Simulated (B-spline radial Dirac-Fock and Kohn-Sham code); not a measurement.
## Elastic scattering of 83.1 eV electrons by atomic radon

These are calculated numbers from a B-spline atomic structure program; the model is relativistic (Dirac) partial waves in the static field of the Dirac-Fock atom with Furness-McCarthy exchange, without polarisation or absorption potentials. Below a few hundred eV the neglected polarisation potential matters, most of all at small angles.

Input file task.json (cfg lists n, l and occupation; rrms is the nuclear radius in fm):

```json
{"items": [{
  "Z": 86,
  "q": 0,
  "cfg": [[1, 0, 2], [2, 0, 2], [2, 1, 6], [3, 0, 2], [3, 1, 6], [3, 2, 10], [4, 0, 2], [4, 1, 6], [4, 2, 10], [4, 3, 14], [5, 0, 2], [5, 1, 6], [5, 2, 10], [6, 0, 2], [6, 1, 6]],
  "A": 222,
  "rrms": 5.6915,
  "do": "elastic",
  "energies": [[83.1, 0]],
  "theta": [0, 0.5, 1, 2, 4, 8, 12, 16, 24, 32, 45, 60, 75, 90, 105, 120, 135, 150, 165, 180]
}]}
```

Command: `python xray2_run.py task.json out`

```csv
θ (°),dσ/dΩ (Å²/sr),Sherman function
0,9.56,0.000
0.5,9.55,-0.001
1,9.52,-0.002
2,9.39,-0.003
4,8.89,-0.007
8,7.16,-0.015
12,5.02,-0.026
16,3.15,-0.042
24,1.25,-0.054
32,1.06,0.033
45,0.884,0.155
60,0.271,0.290
75,0.286,-0.151
90,0.384,-0.231
105,0.360,-0.121
120,0.370,0.042
135,0.145,0.159
150,0.0853,-0.120
165,0.812,-0.031
180,1.38,0.000
```

The total elastic cross section is 7.01 Å², the first transport cross section 4.34 Å² and the second, weighted with (3/2) sin²θ, 4.84 Å². The mean deflection is ⟨1 − cos θ⟩ = 0.619, and 29 % of the collisions scatter beyond 90°.

On this grid of angles the cross section has minima near 60°, 105°, 150°, from interference among the few low partial waves with large phase shifts.

Phase shifts modulo π (rad) for κ = −1 to −5: -0.891, -0.304, -0.103, -0.777, 0.969.
